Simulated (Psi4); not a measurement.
C$_{4}$H$_{7}$O (SMILES C[CH]C(C)=O), doublet, at a GFN2-xTB geometry.

Input for Psi4:
```
memory 2 GB

molecule mol {
0 2
  C    -1.986062    0.387775   -0.023194
  C    -0.634091    0.437692    0.549851
  C     0.482605   -0.158377   -0.108251
  C     1.813710   -0.026073    0.603584
  O     0.379543   -0.744348   -1.185477
  H    -1.965938   -0.149025   -0.968987
  H    -2.376176    1.396902   -0.180061
  H    -2.678988   -0.103456    0.665049
  H    -0.483966    0.939252    1.494083
  H     1.757442   -0.488773    1.586874
  H     2.591333   -0.511304    0.020763
  H     2.062978    1.025085    0.734160
}

set basis 6-311g**
set reference uks

energy('blyp')
print_variables()
```

**Question.** What does this run give for the <S^2>, total energy, number of basis functions, nuclear repulsion energy?

**Answer.** 
```json
{
 "<S^2>": "0.755",
 "total_energy": "-231.7857 Eh",
 "number_of_basis_functions": "132",
 "nuclear_repulsion_energy": "167.8946 Eh"
}
```

These values belong to the state on which the SCF converged, which isn't shown to be the lowest.

**Question.** Roughly what does it cost on one core?

**Answer.** roughly 28 core-seconds.
